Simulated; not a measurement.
Saddle point of C₅H₁₁Al, singlet (C₃H₉Al ([CH3][Al]([CH3])[CH3]) + C₂H₂ (C#C) → C₅H₁₁Al ([CH3][CH][CH][Al]([CH3])[CH3]); bonds formed: Al1–C5, C2–C6; bonds broken: Al1–C2), PBE0-D4/def2-TZVP structure:

```
17
angstrom
Al -0.0676 -0.3283 0.1434
C 0.1664 1.7397 -0.0540
C -1.9768 -0.6862 0.4334
C 1.3502 -0.9764 1.3379
C 0.4288 -0.7517 -1.8180
C 0.5477 0.4886 -1.8576
H -0.5630 2.3224 -0.6145
H 1.1615 2.1721 -0.1457
H -0.1165 1.8102 1.0093
H -2.3044 -0.2848 1.3989
H -2.1955 -1.7583 0.4427
H -2.6024 -0.2299 -0.3394
H 2.3432 -0.6571 1.0082
H 1.2047 -0.5954 2.3549
H 1.3615 -2.0686 1.4049
H 0.5124 -1.6437 -2.4115
H 0.7498 1.4471 -2.2934
```

Energies are electronic, without zero-point energy. Barriers and step energies count from the start structure reached by relaxing down the imaginary mode; all methods use the PBE0-D4 structures, on which another method's saddle can fall below an end. Program: an electronic-structure code. Basis: def2-TZVPP, with def2-QZVPP for the basis limit. Cores are frozen in the correlated methods. B3LYP uses VWN-RPA correlation. Extrapolation: Hartree–Fock as exp(−7.88 √X), correlation as X^−2.97.

```json
{"method": "SPW92", "barrier (kcal/mol)": "7.48", "step energy (kcal/mol)": "-39.83"}
{"method": "PBE-D4", "barrier (kcal/mol)": "11.59", "step energy (kcal/mol)": "-35.38"}
{"method": "BLYP-D4", "barrier (kcal/mol)": "15.30", "step energy (kcal/mol)": "-31.92"}
{"method": "r2SCAN-D4", "barrier (kcal/mol)": "13.13", "step energy (kcal/mol)": "-34.38"}
{"method": "B97M-V", "barrier (kcal/mol)": "15.63", "step energy (kcal/mol)": "-35.77"}
{"method": "PBE0-D4", "barrier (kcal/mol)": "?", "step energy (kcal/mol)": "-37.08"}
{"method": "B3LYP-D4", "barrier (kcal/mol)": "17.64", "step energy (kcal/mol)": "-33.75"}
{"method": "r2SCAN0-D4", "barrier (kcal/mol)": "15.80", "step energy (kcal/mol)": "-35.96"}
{"method": "BHLYP-D4", "barrier (kcal/mol)": "21.50", "step energy (kcal/mol)": "-35.50"}
{"method": "CAM-B3LYP-D4", "barrier (kcal/mol)": "19.68", "step energy (kcal/mol)": "-34.53"}
{"method": "wB97X-V", "barrier (kcal/mol)": "19.53", "step energy (kcal/mol)": "-34.73"}
{"method": "wB97M-V", "barrier (kcal/mol)": "19.50", "step energy (kcal/mol)": "-31.91"}
{"method": "B2PLYP", "barrier (kcal/mol)": "?", "step energy (kcal/mol)": "-32.73"}
{"method": "PBE-QIDH", "barrier (kcal/mol)": "?", "step energy (kcal/mol)": "-35.80"}
{"method": "RPA on PBE", "barrier (kcal/mol)": "18.79", "step energy (kcal/mol)": "-32.23"}
{"method": "HF", "barrier (kcal/mol)": "30.43", "step energy (kcal/mol)": "-34.51"}
{"method": "MP2", "barrier (kcal/mol)": "21.74", "step energy (kcal/mol)": "-30.37"}
{"method": "CCSD", "barrier (kcal/mol)": "22.96", "step energy (kcal/mol)": "-32.21"}
{"method": "CCSD(T)", "barrier (kcal/mol)": "20.61", "step energy (kcal/mol)": "-31.60"}
```

(1) Fill in the withheld barriers. (An estimate is asked for; the value comes from the calculation.)

The T1 diagnostic stays at or below 0.016.

Answers

(1) By the calculation: PBE-QIDH 18.29; B2PLYP 19.51; PBE0-D4 14.77 kcal/mol. Each is the energy of the saddle less that of the start structure, by the same method.

For comparison, the barrier by CCSD(T) at an estimated basis limit (MP2 extrapolated from triple and quadruple zeta, plus CCSD(T) − MP2 in triple zeta) is 20.67 kcal/mol.

Labels in which every atom is bracketed show which atoms are joined, not bond orders.

For scale, one of the runs: CCSD(T)/def2-TZVPP, 351 basis functions, launched by `dft run in.yaml --threads 4 --pin off --events-out ev --progress --plain --max-ram 46080MiB --backend cuda --devices 0, --max-vram 37GiB`. The run took 6.5 s on 4 CPU threads of an AMD EPYC 7R13 and a share of one NVIDIA H100 (shared host), with 0.9 GiB of host memory at its peak.
